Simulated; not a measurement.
The berkelium ion Bk49+, 48 electrons, occupied as [Kr] 4d10 4f2 (the NIST ground configuration).

Method: scalar-relativistic Kohn-Sham, SCAN, spin-polarised, spherical densities, finite nucleus; open shells are filled with parallel spins first (spin-orbit coupling, left out, can overturn this in heavy ions); meta-GGA in the generalised Kohn-Sham scheme; Fermi nuclear charge, rms radius 5.82 fm (estimated from 0.836 A^(1/3) + 0.57 fm); computed with a radial shooting solver on a logarithmic mesh with Libxc functionals.

Energy parts (hartree):
| part | energy |
|---|---|
| total | -30448.8230 |
| kinetic | 36931.0758 |
| electron-nucleus | -73662.4674 |
| Hartree | 6707.3492 |
| exchange-correlation | -424.7806 |

Orbitals (lengths in bohr, moments of r in powers of bohr; r(90%) holds 90 % of the orbital's charge):
orbital,occ.,eigenvalue (hartree),r(90%)
1s down,1,-4943.152,0.0235
1s up,1,-4943.151,0.0235
2s up,1,-1013.617,0.0827
2s down,1,-1013.607,0.0827
2p up,3,-841.4391,0.0819
2p down,3,-841.4293,0.0819
3s up,1,-322.8935,0.199
3s down,1,-322.7229,0.199
3p up,3,-275.2767,0.210
3p down,3,-275.0817,0.210
3d up,5,-237.6321,0.198
3d down,5,-237.4735,0.198
4s up,1,-139.2242,0.396
4s down,1,-138.9738,0.397
4p up,3,-122.4347,0.425
4p down,3,-122.2087,0.425
4d up,5,-107.5341,0.435
4d down,5,-107.2960,0.435
4f up,2,-93.95233,0.410

The highest occupied level is 4f up at -2556.6 eV. The density falls to 0.001 e/bohr^3 at r = 0.86 bohr. Spin moment in Bohr magnetons: 2. The electron density at the nucleus is 1.053e+07 e/bohr^3 (large components only).

Empty levels of this run are not shown, since the potential may be unsettled where no density lies.

Timing: the run behind this needed 0.19 s on one thread (processor not recorded).
